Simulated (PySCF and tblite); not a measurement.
Results of a calculation; reference values are marked as such.
phenylacetylene, C₈H₆, numbered as in [CH:1]#[C:2][c:3]1[cH:4][cH:5][cH:6][cH:7][cH:8]1.

GFN2-xTB molecular dynamics (tblite; Langevin, friction 0.005 fs⁻¹, 1.5 fs steps, hydrogen mass 4 u): 400 + 8000 steps at each temperature, started from the lowest conformer, nuclei classical.

GIAO shieldings at KT3/pcSseg-1 (IEF-PCM, benzene) (PySCF) on 6 frames a temperature; like atoms are averaged, and of two unlike H on one atom a is the less shielded at the minimum.

(1) How far do thermal motions move the shieldings from their values at the minimum?

(2) What do the single frames at 450 K give for H4/H8?

Changes within two standard errors are not significant.

The study took 8.4 min on 1 thread of AMD EPYC 7B13, shared host (rough), peak memory 0.72 GiB, launched as `OMP_NUM_THREADS=1 python ens_run.py task.json out`.

Answers

(1) 
```tsv
signal	σ at minimum (ppm)	Δσ, 250 K	Δσ, 450 K	Δσ, 700 K
C1	108.8	-0.2 ± 1.4	-6.4 ± 1.9	-2.9 ± 3.7
C2	102.8	-3.7 ± 1.3	-4.8 ± 2.1	-5.9 ± 2.3
C3	69.8	-0.8 ± 1.9	-5.2 ± 3.4	-0.9 ± 3.6
C4/C8	57.3	-0.5 ± 1.5	-1.3 ± 1.9	-2.1 ± 1.5
C5/C7	62.5	-1.5 ± 0.8	-4.9 ± 1.3	-1.1 ± 0.8
C6	62.2	1.1 ± 0.9	-5.7 ± 3.1	-4.2 ± 2.5
H1	28.73	0.06 ± 0.40	-0.83 ± 0.27	-0.37 ± 0.72
H4/H8	24.12	-0.07 ± 0.12	-0.22 ± 0.24	-0.33 ± 0.18
H5/H7	24.34	-0.20 ± 0.11	-0.35 ± 0.12	-0.10 ± 0.12
H6	24.36	0.13 ± 0.13	-0.36 ± 0.25	-0.67 ± 0.17
```

Errors are standard errors over frames. Zero-point motion is missing, and a reference compound would move too.

(2) 
| t (fs) | V above the minimum, tight binding (kcal/mol) | E above it, DFT (kcal/mol) | torsions (°) | σ (ppm) |
| --- | --- | --- | --- | --- |
| 1599 | 16.3 | 17.8 | none | 24.79 |
| 3600 | 12.0 | 11.7 | none | 24.05 |
| 5600 | 21.5 | 23.0 | none | 23.16 |
| 7600 | 20.4 | 21.0 | none | 23.46 |
| 9600 | 28.8 | 31.4 | none | 24.24 |
| 11601 | 23.8 | 26.1 | none | 23.70 |
